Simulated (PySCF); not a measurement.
**Multinuclear NMR of C8H16N2**

Atom-mapped SMILES (the numbers label the heavy atoms): `[CH3:1][CH:2]([CH3:3])[C:4]1=[N:5][N:6]([CH3:7])[CH2:8][C@H:9]1[CH3:10]` (H(Xn): hydrogen on atom n). Ha(C8) is cis to C10 on the ring; Hb(C8) is trans to C10 on the ring.

Non-relativistic, no solvent model, one computed conformer, averaged over atoms made equivalent by symmetry, fast rotation or ring inversion. GFN2-xTB structure; shielding tensors at PBE0/pcSseg-1 (GIAO); PySCF.

Task: Predict the $^{15}$N NMR data.

Result: 
```csv
atoms,environment,σ (ppm),δ (ppm)
N5,imine nitrogen,-114.2,-42.9
N6,nitrogen bonded to O or N,129.5,-267.4
```

Shieldings were converted by a linear fit to measured shifts: $^{15}$N (scatter 6.3 ppm rms vs CH3NO2, solution or neat liquid). A few per cent of atoms miss by over 2 rms, more outside the fitted compound classes.

On a 600 MHz spectrometer $^{15}$N resonates near 60.8 MHz, so 1 ppm is 60.8 Hz.

Time and hardware: the PBE0/pcSseg-1 NMR shielding run behind this (26 atoms in its input) took 66 s of wall time on one thread (processor not recorded).
